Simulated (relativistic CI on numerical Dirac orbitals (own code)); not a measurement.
**Rn¹⁹⁺: sensitivity of the levels to the model**

Base calculation: Dirac-Coulomb-Breit CI, KLI orbitals optimised for each configuration, QED by a radiative potential, unscaled Slater integrals.

CI space (outside the closed core [Kr] 4d10): 4f¹⁴5s²5p⁵, 4f¹⁴5s5p⁶, 4f¹⁴5s²5p⁴5d, 4f¹⁴5s5p⁵5d, 4f¹⁴5s²5p⁴5f, 4f¹³5s²5p⁶, 4f¹⁴5s5p⁵5f, 4f¹⁴5s²5p⁴5g, 4f¹⁴5s²5p⁴6s, 4f¹⁴5p⁶5d, 4f¹⁴5s5p⁴5d², 4f¹⁴5s5p⁵5g, 4f¹⁴5p⁵5d², 4f¹⁴5p⁴5d³, 4f¹⁴5p⁴5d²5f, 4f¹³5p⁶5d². Double excitations out of closed p, d and f shells are left out; levels of such configurations are missing from the list, as are those of other unlisted configurations, and high levels can miss mixing partners. These lack a partner that the ground configuration has and come out too high: 4f¹⁴5s²5p⁴5g, 4f¹⁴5s²5p⁴6s.

The lowest level and the first level of each name with at least 55 % of one term (blank where a level has no safe partner in the second run):

| Level | Base (cm⁻¹) | Shift (cm⁻¹) |
| --- | --- | --- |
| 4f¹⁴5s²5p⁵ ²P°3/2 | 0 | 0 |
| 4f¹⁴5s²5p⁵ ²P°1/2 | 320123 | -169 |
| 4f¹⁴5s²5p⁴5d ²D3/2 | 691978 | -503 |
| 4f¹⁴5s²5p⁴5d ⁴F9/2 | 697534 | -463 |
| 4f¹⁴5s²5p⁴5d ⁴D1/2 | 932358 | -341 |
| 4f¹⁴5s²5p⁴5d ²G7/2 | 978227 | -385 |
| 4f¹⁴5s²5p⁴5d ²G9/2 | 1029000 | -363 |
| 4f¹³5s²5p⁶ ²F°7/2 | 1122975 | +18336 |
| 4f¹³5s²5p⁶ ²F°5/2 | 1179145 | +19462 |
| 4f¹⁴5s5p⁵5d ⁴P°1/2 | 1398982 | -379 |
| 4f¹⁴5s²5p⁴6s ⁴P5/2 | 1428561 | -464 |
| 4f¹⁴5s²5p⁴6s ²P3/2 | 1440188 | -286 |
| 4f¹⁴5s5p⁵5d ⁴F°9/2 | 1442056 | -469 |
| 4f¹⁴5s²5p⁴6s ²S1/2 | 1473873 | -494 |

At this charge energies of transitions that change n are usually good to better than 1 %, and those within a shell (Δn = 0) to a few per cent.

Question: One thing was changed in a second run, which moved the levels as shown. Which?
A. configuration mixing switched off
B. QED terms removed
C. Breit term removed
D. one mean potential for all configurations

Answer: D. One mean potential for all configurations. One potential for all configurations removes the relaxation of the orbitals, which moves whole configurations and changes the integrals a little.

LS names give the leading component of a level, which can be under half, so a name can repeat, a term be missing and a line seem to break the LS rules.

Timing: of two timed runs behind this, the shorter needed 1.3 s of wall time and the longer 2.5 s, on one thread of Intel Xeon Platinum 8375C (Ice Lake). The hosts were shared with other jobs, which can slow a run.
